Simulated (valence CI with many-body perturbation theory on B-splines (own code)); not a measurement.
# E1 transitions of Bh¹⁰²⁺

Level of theory: valence CI with perturbative core correlation (CI+MBPT): three valence electrons over a frozen Dirac-Fock core [He], radial functions for each j: 11 s, 11 p, 10 d, 8 f, 5 g, 2 h, with the one-electron correlation potential Σ1 (screened to all orders), the two-electron term Σ2, the three-electron term Σ3, Breit, model QED; selected single and double excitations, second order for the rest, scaled by the run's own slope (own B-spline code, finite nucleus).

No measured spectrum was set against this ion. As an estimate, large intervals hold to a few tenths of a per cent, small ones and those within an open d or f shell to about a per cent.

Lines 51 to 100 of 585 in falling wavelength, among levels below 340860 × 10³ cm⁻¹, chosen from the strongest by gf and those to the six lowest levels. Wavelengths and rates use the calculated energies. Electric multipoles are in the length gauge, E1 and E2 with the static RPA response of the core. Weak lines are less certain than strong ones. Lines between different terms over intervals too small for the method are left out, as are lines whose strength nearly cancels. The highest levels of a list are the least certain.

Levels are named by their leading jj configuration (3d3/2^4 stands for four electrons in 3d with j = 3/2), which in mixed levels can hold well under half, so a name can repeat and another be missing. Letters in brackets count levels of one name in rising energy.

```
λ vac (nm)                          Upper                          Lower   A (s⁻¹)  S (a.u.)
     2.230         (2s 2p1/2 5d3/2) J=1/2     (2s 2p1/2 5p1/2) J=1/2 [b]  5.16e+12  5.64e-02
     2.213             (2s^2 5d3/2) J=3/2             (2s^2 5p1/2) J=1/2  5.99e+12  1.28e-01
     2.212     (2s 2p1/2 5d3/2) J=3/2 [a]     (2s 2p1/2 5p1/2) J=1/2 [a]  5.94e+12  1.27e-01
     2.211          (2p1/2^2 5d3/2) J=3/2          (2p1/2^2 5p1/2) J=1/2  5.73e+12  1.22e-01
     2.207         (2s 2p1/2 5d3/2) J=5/2         (2s 2p1/2 5p1/2) J=3/2  5.99e+12  1.91e-01
     2.195     (2s 2p1/2 5d3/2) J=3/2 [b]         (2s 2p1/2 5p1/2) J=3/2  2.73e+12  5.69e-02
     2.187     (2s 2p1/2 5p3/2) J=3/2 [b]        (2s 2p1/2 5s) J=1/2 [b]  3.63e+12  7.49e-02
     2.178         (2s 2p1/2 5p3/2) J=1/2        (2s 2p1/2 5s) J=1/2 [b]  5.82e+12  5.94e-02
     2.167     (2s 2p1/2 5p3/2) J=3/2 [a]        (2s 2p1/2 5s) J=1/2 [a]  6.65e+12  1.34e-01
     2.165          (2p1/2^2 5p3/2) J=3/2             (2p1/2^2 5s) J=1/2  6.31e+12  1.26e-01
     2.164             (2s^2 5p3/2) J=3/2                (2s^2 5s) J=1/2  6.73e+12  1.35e-01
     2.161         (2s 2p1/2 5p3/2) J=5/2            (2s 2p1/2 5s) J=3/2  6.72e+12  2.01e-01
     2.158     (2s 2p1/2 5p3/2) J=3/2 [b]            (2s 2p1/2 5s) J=3/2  3.02e+12  5.99e-02
     1.942  (2p1/2 2p3/2 3d5/2) J=5/2 [b]  (2p1/2 2p3/2 3p3/2) J=3/2 [b]  6.77e+11  1.47e-02
     1.938  (2p1/2 2p3/2 3d5/2) J=7/2 [b]  (2p1/2 2p3/2 3p3/2) J=5/2 [b]  7.61e+11  2.19e-02
     1.923          (2p1/2^2 3d5/2) J=5/2          (2p1/2^2 3p3/2) J=3/2  9.33e+11  1.96e-02
     1.921     (2s 2p3/2 3d5/2) J=7/2 [a]     (2s 2p3/2 3p3/2) J=5/2 [a]  8.00e+11  2.24e-02
     1.919         (2s 2p1/2 3d5/2) J=7/2         (2s 2p1/2 3p3/2) J=5/2  9.90e+11  2.76e-02
     1.918     (2s 2p1/2 3d5/2) J=5/2 [a]     (2s 2p1/2 3p3/2) J=3/2 [a]  9.99e+11  2.09e-02
     1.912  (2p1/2 2p3/2 3d5/2) J=7/2 [a]  (2p1/2 2p3/2 3p3/2) J=5/2 [a]  1.01e+12  2.80e-02
     1.912     (2s 2p3/2 3d5/2) J=3/2 [b]     (2s 2p3/2 3p3/2) J=1/2 [b]  7.18e+11  9.91e-03
     1.909     (2s 2p3/2 3d5/2) J=5/2 [b]     (2s 2p3/2 3p3/2) J=3/2 [b]  8.80e+11  1.81e-02
     1.905     (2s 2p1/2 3d5/2) J=5/2 [b]     (2s 2p1/2 3p3/2) J=3/2 [b]  8.71e+11  1.78e-02
     1.902      (2p1/2 2p3/2 3d5/2) J=9/2      (2p1/2 2p3/2 3p3/2) J=7/2  1.02e+12  3.45e-02
     1.901         (2s 2p3/2 3d5/2) J=9/2         (2s 2p3/2 3p3/2) J=7/2  1.04e+12  3.52e-02
     1.894         (2s 2p1/2 3d5/2) J=3/2         (2s 2p1/2 3p3/2) J=1/2  8.58e+11  1.15e-02
     1.893          (2p1/2^2 2p3/2) J=3/2         (2s 2p1/2 2p3/2) J=5/2  1.51e+11  2.02e-03
     1.890             (2s^2 3d5/2) J=5/2             (2s^2 3p3/2) J=3/2  1.08e+12  2.16e-02
     1.883     (2s 2p3/2 3d5/2) J=7/2 [b]     (2s 2p3/2 3p3/2) J=5/2 [b]  1.09e+12  2.87e-02
     1.859  (2p1/2 2p3/2 3d5/2) J=5/2 [a]  (2p1/2 2p3/2 3p3/2) J=3/2 [a]  7.03e+11  1.34e-02
     1.845     (2s 2p3/2 3d5/2) J=5/2 [a]     (2s 2p3/2 3p3/2) J=3/2 [a]  6.58e+11  1.22e-02
     1.123     (2s 2p1/2 4d3/2) J=3/2 [b]     (2s 2p1/2 4p1/2) J=1/2 [b]  9.32e+12  2.61e-02
     1.120         (2s 2p1/2 4d3/2) J=1/2     (2s 2p1/2 4p1/2) J=1/2 [b]  1.42e+13  1.97e-02
     1.108             (2s^2 4d3/2) J=3/2             (2s^2 4p1/2) J=1/2  1.73e+13  4.63e-02
     1.107          (2p1/2^2 4d3/2) J=3/2          (2p1/2^2 4p1/2) J=1/2  1.73e+13  4.64e-02
     1.105     (2s 2p1/2 4d3/2) J=3/2 [a]     (2s 2p1/2 4p1/2) J=1/2 [a]  1.70e+13  4.52e-02
     1.104         (2s 2p1/2 4d3/2) J=5/2         (2s 2p1/2 4p1/2) J=3/2  1.74e+13  6.92e-02
     1.097     (2s 2p1/2 4d3/2) J=3/2 [b]         (2s 2p1/2 4p1/2) J=3/2  7.87e+12  2.05e-02
     1.097     (2s 2p1/2 4p3/2) J=3/2 [b]        (2s 2p1/2 4s) J=1/2 [b]  1.11e+13  2.90e-02
     1.096         (2s 2p1/2 4p3/2) J=1/2        (2s 2p1/2 4s) J=1/2 [b]  1.74e+13  2.25e-02
     1.088          (2p1/2^2 4p3/2) J=3/2             (2p1/2^2 4s) J=1/2  2.05e+13  5.21e-02
     1.086     (2s 2p1/2 4p3/2) J=3/2 [a]        (2s 2p1/2 4s) J=1/2 [a]  1.92e+13  4.84e-02
     1.083             (2s^2 4p3/2) J=3/2                (2s^2 4s) J=1/2  2.09e+13  5.24e-02
     1.082         (2s 2p1/2 4p3/2) J=5/2            (2s 2p1/2 4s) J=3/2  2.07e+13  7.76e-02
     1.081     (2s 2p1/2 4p3/2) J=3/2 [b]            (2s 2p1/2 4s) J=3/2  9.32e+12  2.32e-02
    0.4692     (2s 2p1/2 3d3/2) J=3/2 [b]     (2s 2p1/2 3p1/2) J=1/2 [b]  3.06e+13  6.24e-03
    0.4691  (2p1/2 2p3/2 3d3/2) J=5/2 [b]  (2p1/2 2p3/2 3p1/2) J=3/2 [b]  3.39e+13  1.04e-02
    0.4681  (2p1/2 2p3/2 3d3/2) J=3/2 [b]  (2p1/2 2p3/2 3p1/2) J=3/2 [b]  3.18e+13  6.45e-03
    0.4681         (2s 2p1/2 3d3/2) J=1/2     (2s 2p1/2 3p1/2) J=1/2 [b]  4.20e+13  4.25e-03
    0.4647  (2p1/2 2p3/2 3d3/2) J=1/2 [b]  (2p1/2 2p3/2 3p1/2) J=3/2 [b]  3.70e+13  3.67e-03
```

Time and hardware: the calculation behind this took 99 s on one thread of Arm Neoverse V1. The host was shared, so the time is rough.
